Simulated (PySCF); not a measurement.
# [V(NCH)6]2+: what the settings change

The complex [V(NCH)6]2+ (charge +2) contains V(II), shell d3. The structure is a PBE0-D3(BJ)/def2-SVP, IEF-PCM water geometry optimised for multiplicity 4; coordination octahedral, point group Oh, metal–donor distances 2.10 Å.

```
19

V     0.0000    0.0000    0.0000
N     0.0000    0.0000    2.0972
C     0.0000    0.0000    3.2466
H     0.0000    0.0000    4.3335
N     0.0000    0.0000   -2.0972
C     0.0000    0.0000   -3.2466
H     0.0000    0.0000   -4.3335
N     2.0972    0.0000    0.0000
C     3.2466    0.0000    0.0000
H     4.3335    0.0000    0.0000
N    -2.0972    0.0000    0.0000
C    -3.2466    0.0000    0.0000
H    -4.3335    0.0000    0.0000
N     0.0000    2.0972    0.0000
C     0.0000    3.2466    0.0000
H     0.0000    4.3335    0.0000
N     0.0000   -2.0972    0.0000
C     0.0000   -3.2466    0.0000
H     0.0000   -4.3335    0.0000
```

Method (PySCF 2.14, density fitting): CASSCF(3,5) with orbitals averaged over all microstates of the shell, strongly contracted NEVPT2 on the averaged canonical orbitals; basis x2c-TZVPall on the metal, x2c-SVPall elsewhere; spin-free X2C; IEF-PCM water; spin-orbit coupling by state interaction with the mean-field operator over all roots.

Base run: NEVPT2 ground state 4A2g, next 2Eg at 13208, then 2T1g at 13996 cm⁻¹, 10Dq(CASSCF) 18036, B(CASSCF) 845, ζ 164 cm⁻¹, g 1.984 1.984 1.984, μeff(300 K) 3.86 μB.

**Question.** What happens with orbitals averaged over the highest spin alone?

**Answer.** NEVPT2 ground state 4A2g, next 2Eg at 13387, then 2T1g at 14198 cm⁻¹, 10Dq(CASSCF) 18124, B(CASSCF) 872, ζ 168 cm⁻¹, g 1.983 1.983 1.983, μeff(300 K) 3.86 μB.

NEVPT2 lifts 4T2g from 16072 to 20439 cm⁻¹; on the d shell alone it tends to overshoot states that fill the eg-type orbitals.

Cost: of two timed runs behind this (inputs of 19 atoms), the shorter took 39 s of wall time and the longer 42 s, on one thread of Arm Neoverse V1. The hosts were shared, so the times are rough.
